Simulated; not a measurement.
Reactions of C2H6OSi2 (`C[SiH]1[SiH2]C1=O`).

Calculated with an electronic-structure code (gas phase, PBE0-D4/def2-TZVP geometries, no zero-point term in ΔE). CBS: MP2 limit from def2 TZ/QZ plus the TZ coupled-cluster correction, frozen cores. This one scheme is used for every species, atoms too. Open shells (•) are unrestricted, without spin–orbit coupling. Spin–orbit coupling would lower the free atoms: a little for C, O, Si. def2 core potentials past Kr. For Y outer-core shells are correlated without core-valence functions, so the limit isn't a true one: a few kJ/mol of doubt a bond, and 10 to 20 or more in all where bonds break to atoms. Each species was taken in one conformer, which may not be the lowest. Close contacts that the SMILES don't draw, and that count in the energies: H···Si 1.61 Å in `C[SiH]1[SiH2]C1=O`; H···Si 1.61 Å in `O=C1[SiH2][SiH]1Cl`.

Question: Order these by ΔE at CCSD(T)/CBS, lowest first. (Best estimate.)
A. `C[SiH]1[SiH2]C1=O` → `O=C1C[SiH]1[SiH3]`
B. `C[SiH]1[SiH2]C1=O` → `[SiH3]C1=CO[SiH2]1`
C. `C[SiH]1[SiH2]C1=O` + `[CH3][Y]([F])[Cl]` → `O=C1[SiH2][SiH]1Cl` + `[CH3][Y]([CH3])[F]`
D. `C[SiH]1[SiH2]C1=O` → `O[SiH2]C#C[SiH3]`
E. `C[SiH]1[SiH2]C1=O` + HCl → `O=C1[SiH2][SiH]1Cl` + CH₄
F. `C[SiH]1[SiH2]C1=O` → `[SiH3]C1=C[SiH2]O1`
G. `C[SiH]1[SiH2]C1=O` → 2 C• + 6 H• + O• + 2 Si•

Answer: D (-236.7 kJ/mol), B (-190.0 kJ/mol), F (-168.6 kJ/mol), E (-87.8 kJ/mol), A (-18.6 kJ/mol), C (+177.4 kJ/mol), G (+3877.6 kJ/mol).

Largest T1 diagnostic: 0.019, for `C[SiH]1[SiH2]C1=O`.

Wall-clock times of runs on species here (2 to 11 atoms): PBE0-D4/def2-TZVP relaxation (10 runs), 0.65 s to 1.7 min each; PBE0-D4/def2-TZVP vibrational analysis (8 runs), 1.5 s to 2.8 min each. They ran on 2 to 4 threads of various AMD EPYC, Arm Neoverse and Intel Xeon processors (where recorded). Some hosts were shared, so the times are rough. The program was a development build.
